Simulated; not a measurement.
Relaxation of C2H8AlCl (12 atoms, charge 0, multiplicity 1), to a largest force component of 0.03 eV/Å in at most 50 steps.

Method: RKS revPBE/def2-SVP.

```xyz
12
Properties=species:S:1:pos:R:3
Al 0.012 0.772 -0.462
H 0.015 -0.143 2.141
C 1.763 0.031 -0.983
H 1.744 -1.076 -1.072
H 2.048 0.426 -1.982
H 2.578 0.311 -0.287
C -1.751 0.061 -0.978
H -1.912 -0.960 -0.573
H -2.590 0.700 -0.638
H -1.822 -0.027 -2.084
Cl 0.049 2.718 0.582
H 0.027 0.567 2.003
```

Question: Where does it end, and by what steps?

Answer: It converged. The force dipped under the threshold on the way, but the program's further checks kept it going. After 7 steps the energy has fallen by 0.111 eV; H12 moved furthest, 0.51 Å.

| step | energy less start (eV) | largest force component (eV/Å) | accepted |
| --- | --- | --- | --- |
| 0 | 0.0000 | 1.861 | yes |
| 1 | -0.0950 | 0.326 | yes |
| 2 | -0.1021 | 0.428 | yes |
| 3 | -0.1095 | 0.092 | yes |
| 4 | -0.1072 | 0.159 | no |
| 5 | -0.1102 | 0.011 | yes |
| 6 | -0.1110 | 0.042 | yes |
| 7 | -0.1112 | 0.009 | yes |

```xyz
12
Properties=species:S:1:pos:R:3
Al 0.013 0.914 -0.620
H 0.023 -0.448 2.324
C 1.751 0.076 -1.015
H 1.700 -1.033 -0.979
H 2.078 0.348 -2.044
H 2.550 0.414 -0.324
C -1.740 0.112 -1.017
H -1.843 -0.882 -0.528
H -2.590 0.745 -0.688
H -1.852 -0.065 -2.110
Cl 0.045 2.889 0.228
H 0.025 0.310 2.439
```

Whether the end is a true minimum wasn't checked by a vibrational analysis.

Run time: 14 s on 2 threads of Arm Neoverse V2, with other jobs on the host, peak memory 0.14 GiB.
